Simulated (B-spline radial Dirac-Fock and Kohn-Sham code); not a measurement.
## Photoelectron lines of Sg³⁺ at 8040 eV

System: seaborgium as Sg³⁺, configuration [Rn] 5f14 6d3 (predicted ground configuration).

The computed values come from an atomic code on a B-spline grid: independent-particle photoionisation in a Dirac-Hartree-Slater potential with a Latter tail, all multipoles, thresholds from Dirac-Fock ΔSCF. The asymmetry parameter β is from the dipole term alone. Kinetic energies are from the vacuum level. Open shells are spread statistically over j, without multiplet splitting.

```
  subshell  electrons  binding (eV)  kinetic (eV)  σ (kb)     β
M3 (3p3/2)          4        6395.8        1644.2    32.1  1.13
M4 (3d3/2)          4        5671.6        2368.4    42.2  0.99
M5 (3d5/2)          6        5330.0        2710.0       ?     ?
   N1 (4s)          2        2481.1        5558.9    2.85  1.50
N2 (4p1/2)          2        2255.5        5784.5    3.75  1.65
N3 (4p3/2)          4        1724.7        6315.3    9.16  1.61
N4 (4d3/2)          4        1375.2        6664.8    8.63  1.40
N5 (4d5/2)          6        1284.6        6755.4    11.1  1.36
N6 (4f5/2)          6         823.6        7216.4    3.20  1.02
N7 (4f7/2)          8         798.3        7241.7    3.81  0.97
   O1 (5s)          2         637.9        7402.1   0.883  1.54
O2 (5p1/2)          2         540.0        7500.0    1.11  1.71
O3 (5p3/2)          4         397.9        7642.1    2.47  1.67
O4 (5d3/2)          4         253.9        7786.1    1.96  1.46
O5 (5d5/2)          6         232.9        7807.1    2.47  1.38
O6 (5f5/2)          6         66.38        7973.6   0.517  1.01
O7 (5f7/2)          8         62.77        7977.2   0.605  0.96
   P1 (6s)          2         130.1        7909.9   0.200  1.55
P2 (6p1/2)          2         96.11        7943.9   0.219  1.72
P3 (6p3/2)          4         69.46        7970.5   0.421  1.68
P4 (6d3/2)        1.2         34.10        8005.9  0.0588  1.46
P5 (6d5/2)        1.8         32.63        8007.4  0.0705  1.38
```

Question: What are σ and β for M5 (3d5/2)?

Answer: σ = 54.1 kb, the largest of all subshells and 30 % of the total, and β = 1.18.

Run: 14 s of CPU time on 1 thread of Neoverse-N1 (shared host), peak memory 0.51 GiB.
